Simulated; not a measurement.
Cm18+, 78 electrons, occupied as [Xe] 4f14 5d10. All-electron calculation, scalar-relativistic Kohn-Sham, LDA (Slater exchange, Perdew-Wang correlation), spin-polarised, spherical densities, point nucleus. Program: a radial shooting solver on a logarithmic mesh with Libxc functionals.

Local quantities along the radius. ELF = 1/(1 + alpha^2) is the electron localisation function; alpha = (tau - tau_W)/tau_unif compares the Pauli kinetic energy density with that of the uniform gas (summed over spins). tau is taken from the large components.

```
   r/bohr * ELF (the largest magnitude, 1, reaches the edge; | marks zero)
 0.001046 |                                                      *
 0.001208 |                                                      *
 0.001384 |                                                      *
 0.001585 |                                                      *
 0.001831 |                                                      *
 0.002097 |                                                      *
 0.002422 |                                                      *
 0.002775 |                                                      *
 0.003205 |                                                      *
 0.003672 |                                                      *
 0.004207 |                                                      *
 0.004858 |                                                     *
 0.005566 |                                                     *
 0.006428 |                                                    *
 0.007364 |                                                   *
 0.008505 |                                                 *
 0.009744 |                                            *
  0.01116 |                                     *
  0.01289 |                             *
  0.01477 |                      *
  0.01706 |                  *
  0.01954 |                  *
  0.02257 |                      *
  0.02586 |                            *
  0.02963 |                                   *
  0.03421 |                                       *
   0.0392 |                                        *
  0.04527 |                                     *
  0.05186 |                               *
   0.0599 |                       *
  0.06862 |                   *
  0.07862 |                    *
   0.0908 |                            *
    0.104 |                                   *
   0.1201 |                                      *
   0.1376 |                                  *
    0.159 |                        *
   0.1821 |                *
   0.2086 |                   *
    0.241 |                              *
   0.2761 |                                     *
   0.3188 |                                      *
   0.3653 |                                 *
   0.4218 |                     *
   0.4833 |               *
   0.5537 |                      *
   0.6395 |                                   *
   0.7326 |                                        *
   0.8461 |                                       *
   0.9694 |                               *
    1.119 |                  *
    1.283 |      *
    1.469 | *
    1.697 *
    1.944 *
    2.245 *
```

On this mesh the ELF has minima near r = 0.017, 0.069, 0.18, 0.48 bohr, which separate the shells, and maxima near 0.039 (0.75), 0.12 (0.70), 0.32 (0.71), 0.73 (0.74).

Self-consistent cycle (total energy in hartree, residual of the potential): 1: -30916.83917, 8e+01; 2: -31052.16738, 4e+01; 3: -31114.31068, 3e+00; 4: -31114.85800, 2e+00; 5: -31114.66672, 4e-02; 6: -31114.66419, 9e-03; 7: -31114.66443, 4e-03; 8: -31114.66445, 8e-04; 9: -31114.66445, 3e-04; 10: -31114.66446, 1e-04; 11: -31114.66446, 5e-05; 12: -31114.66446, 3e-07; 13: -31114.66446, 5e-08; 14: -31114.66446, 4e-10.

Cost: the calculation behind this took 0.31 s of wall time on one thread of AMD EPYC 7R43. The host was shared with other jobs.
